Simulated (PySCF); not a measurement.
C₂F₃, charge +1, singlet, geometry from GFN2-xTB (a state made from the parent by changing its charge); M062X/6-31G** (PySCF).

The PySCF input:
```python
from pyscf import gto, scf, dft

mol = gto.Mole()
mol.atom = '''
    F     1.155346   -0.278591    1.659219
    C     0.647915   -0.219460    0.549129
    C    -0.304793    0.090071   -0.337742
    F    -0.229139    1.148363   -1.060218
    F    -1.154955   -0.783512   -0.739925
'''
mol.basis = '6-31g**'
mol.charge = 1
mol.spin = 0
mol.verbose = 4
mol.build()

mf = dft.RKS(mol)
mf.xc = 'm062x'
mf.kernel()
mf.analyze()
```

Write the output that PySCF gives for this input, abridged.


```
PySCF version 2.14.0

[INPUT] verbose = 4
[INPUT] num. atoms = 5
[INPUT] num. electrons = 38
[INPUT] charge = 1
[INPUT] spin (= nelec alpha-beta = 2S) = 0
[INPUT] symmetry False subgroup None
[INPUT] Mole.unit = angstrom
[INPUT] Symbol           X                Y                Z      unit          X                Y                Z       unit  Magmom
[...]
nuclear repulsion = 163.79800890504
number of shells = 30
number of NR pGTOs = 135
number of NR cGTOs = 70
basis = 6-31g**
ecp = {}

******** <class 'pyscf.dft.rks.RKS'> ********
method = RKS
initial guess = minao
damping factor = 0
level_shift factor = 0
DIIS = <class 'pyscf.scf.diis.CDIIS'>
diis_start_cycle = 1
diis_space = 8
diis_damp = 0
SCF conv_tol = 1e-09
SCF conv_tol_grad = None
SCF max_cycles = 50
direct_scf = True
direct_scf_tol = 1e-13
XC library pyscf.dft.libxc version 7.1.2
    S. Lehtola, C. Steigemann, M. J. T. Oliveira, and M. A. L. Marques,  SoftwareX 7, 1–5 (2018)
XC functionals = m062x
    Y. Zhao and D. G. Truhlar,  Theor. Chem. Acc. 120, 215 (2008)
    Y. Zhao and D. G. Truhlar,  Theor. Chem. Acc. 120, 215 (2008)
radial grids:
    Treutler-Ahlrichs [JCP 102, 346 (1995); DOI:10.1063/1.469408] (M4) radial grids

becke partition: Becke, JCP 88, 2547 (1988); DOI:10.1063/1.454033
pruning grids: <function nwchem_prune>
grids dens level: 3
symmetrized grids: False
atomic radii adjust function: <function treutler_atomic_radii_adjust>
small_rho_cutoff = 0
Set gradient conv threshold to 3.16228e-05
Initial guess from minao.
tot grids = 71024
init E= -376.537718509497
[...]
cycle= 1 E= -374.897922961723  delta_E= 1.64  |g|= 0.884  |ddm|= 2.48
[...]
cycle= 2 E= -374.826196587069  delta_E= 0.0717  |g|= 1.18  |ddm|=  1.3
[...]
cycle= 3 E= -375.071340661476  delta_E= -0.245  |g|= 0.125  |ddm|= 0.744
[...]
cycle= 4 E= -375.073739204321  delta_E= -0.0024  |g|= 0.0279  |ddm|= 0.0887
[...]
cycle= 5 E= -375.073857824708  delta_E= -0.000119  |g|= 0.0162  |ddm|= 0.0272
[...]
cycle= 6 E= -375.073910155061  delta_E= -5.23e-05  |g|= 0.00228  |ddm|= 0.0118
[...]
cycle= 7 E= -375.073912318955  delta_E= -2.16e-06  |g|= 0.000963  |ddm|= 0.00442
[...]
cycle= 8 E= -375.073912584911  delta_E= -2.66e-07  |g|= 0.000358  |ddm|= 0.00127
[...]
cycle= 9 E= -375.073912626737  delta_E= -4.18e-08  |g|= 4.69e-05  |ddm|= 0.000546
[...]
cycle= 10 E= -375.07391262778  delta_E= -1.04e-09  |g|= 7.86e-06  |ddm|= 8.26e-05
[...]
cycle= 11 E= -375.073912627816  delta_E= -3.55e-11  |g|= 2.22e-06  |ddm|= 1.79e-05
[...]
Extra cycle  E= -375.073912627816  delta_E= -7.96e-13  |g|= 2.26e-06  |ddm|= 3.97e-06
converged SCF energy = -375.073912627816
**** SCF Summaries ****
Total Energy =                        -375.073912627816412
Nuclear Repulsion Energy =             163.798008905039723
One-electron Energy =                 -832.346715575418557
Two-electron Energy =                  293.474794042562394
Two-electron Coulomb Energy =          335.133531108397392
DFT Exchange-Correlation Energy =      -41.658737065834977
HOMO-LUMO gap [eV] =                     6.568229146212333
**** MO energy ****
[...]
 ** Mulliken pop on meta-lowdin orthogonal AOs  **
 ** Mulliken pop  **
 ** Mulliken atomic charges  **
charge of    0F =      0.06487
charge of    1C =      0.52487
charge of    2C =      0.61588
charge of    3F =     -0.10282
charge of    4F =     -0.10281

WARN: System has nonzero charge 1; the dipole moment is origin-dependent.
Location of origin: [0. 0. 0.]

Dipole moment(X, Y, Z, Debye):  1.28689, -0.30739,  1.86608
```
